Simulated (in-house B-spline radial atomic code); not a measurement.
Whole-atom quantities along the 72-electron series, configuration 1s2 2s2 2p6 3s2 3p6 3d10 4s2 4p6 4d10 4f14 5s2 5p6 5d3/2(4). Breit and QED terms are first order and not part of the total energy; the density at the nucleus is averaged over the nuclear charge. Computed with a B-spline radial code for spherical atoms: Dirac-Hartree-Fock, jj configuration that fills j = l - 1/2 first, finite nuclei.

For ions that NIST doesn't list, the configuration is carried over from the isoelectronic series.

| ion | Z | E/Z² (Eh) | Σ<r²> (bohr²) | n(0)/Z³ (bohr⁻³) | Lamb diamagnetic shielding (ppm) | repulsion over attraction | Breit energy (eV) | vacuum polarisation (eV) |
| --- | --- | --- | --- | --- | --- | --- | --- | --- |
| Am23+ | 95 | -3.3563 | 10.512 | 8.0085 | 14445 | 0.11998 | 1117.45 | -262.62 |
| Cm24+ | 96 | -3.3759 | 10.089 | 8.5133 | 14712.3 | 0.11859 | 1161.29 | -280.06 |
| Bk25+ | 97 | -3.3955 | 9.6913 | 8.9718 | 14983.8 | 0.1172 | 1206.48 | -298.41 |
| Cf26+ | 98 | -3.4152 | 9.3171 | 9.4312 | 15260.2 | 0.11582 | 1253.08 | -317.9 |
| Es27+ | 99 | -3.4351 | 8.9646 | 9.9437 | 15542.4 | 0.11443 | 1301.19 | -338.78 |
| Fm28+ | 100 | -3.455 | 8.6318 | 10.457 | 15830.1 | 0.11305 | 1350.82 | -360.96 |
| Md29+ | 101 | -3.4752 | 8.3173 | 11.038 | 16124.2 | 0.11167 | 1402.07 | -384.8 |
| No30+ | 102 | -3.4954 | 8.0196 | 11.66 | 16424.8 | 0.1103 | 1454.97 | -410.3 |
| Lr31+ | 103 | -3.5158 | 7.7376 | 12.262 | 16731.5 | 0.10893 | 1509.53 | -437.3 |
| Rf32+ | 104 | -3.5365 | 7.47 | 12.969 | 17046 | 0.10755 | 1565.92 | -466.48 |
| Db33+ | 105 | ? | ? | ? | ? | ? | ? | ? |
| Sg34+ | 106 | ? | ? | ? | ? | ? | ? | ? |
| Bh35+ | 107 | ? | ? | ? | ? | ? | ? | ? |
| Hs36+ | 108 | -3.6212 | 6.525 | 16.369 | 18385.4 | 0.10205 | 1810.73 | -605.89 |
| Mt37+ | 109 | -3.6429 | 6.316 | 17.258 | 18741.1 | 0.10068 | 1877 | -646.66 |
| Ds38+ | 110 | -3.665 | 6.1166 | 18.257 | 19107.3 | 0.099315 | 1945.57 | -690.67 |
| Rg39+ | 111 | -3.6874 | 5.9261 | 19.419 | 19485.5 | 0.097936 | 2016.59 | -738.49 |
| Cn40+ | 112 | -3.7101 | 5.7439 | 20.609 | 19874.3 | 0.096561 | 2090.02 | -789.57 |
| Fl42+ | 114 | -3.7567 | 5.4027 | 23.283 | 20688.8 | 0.093802 | 2244.74 | -903.8 |
| Mc43+ | 115 | -3.7806 | 5.2428 | 24.837 | 21117.1 | 0.092413 | 2326.38 | -968.06 |
| Lv44+ | 116 | -3.8048 | 5.0894 | 26.431 | 21558.7 | 0.091027 | 2410.9 | -1036.77 |
| Ts45+ | 117 | -3.8296 | 4.9423 | 28.207 | 22016.7 | 0.089633 | 2498.64 | -1111.33 |
| Og46+ | 118 | -3.8549 | 4.8009 | 30.124 | 22491.4 | 0.088234 | 2589.7 | -1191.87 |

(1) Fill in the row of Db33+.

(2) Fill in the row of Sg34+.

(3) Fill in the row of Bh35+.

(4) With what power of Z does the column «Σ<r²> (bohr²)» change over this range?

Answers

(1) E/Z² (Eh): -3.5573; Σ<r²> (bohr²): 7.2158; n(0)/Z³ (bohr⁻³): 13.726; Lamb diamagnetic shielding (ppm): 17368.2; repulsion over attraction: 0.10618; Breit energy (eV): 1624.16; vacuum polarisation (eV): -497.73.

(2) E/Z² (Eh): -3.5784; Σ<r²> (bohr²): 6.9741; n(0)/Z³ (bohr⁻³): 14.536; Lamb diamagnetic shielding (ppm): 17698.5; repulsion over attraction: 0.1048; Breit energy (eV): 1684.31; vacuum polarisation (eV): -531.24.

(3) E/Z² (Eh): -3.5996; Σ<r²> (bohr²): 6.7441; n(0)/Z³ (bohr⁻³): 15.406; Lamb diamagnetic shielding (ppm): 18037.2; repulsion over attraction: 0.10343; Breit energy (eV): 1746.47; vacuum polarisation (eV): -567.17.

(4) A fit of the logarithm of its size against log Z from Z = 95 to 118 has slope -3.60. Unscreened non-relativistic hydrogenic orbitals would give -2.

Cost: 23 timed runs behind this took 0.64 to 1.6 s of wall time each (median 1 s), on one thread (processor not recorded).
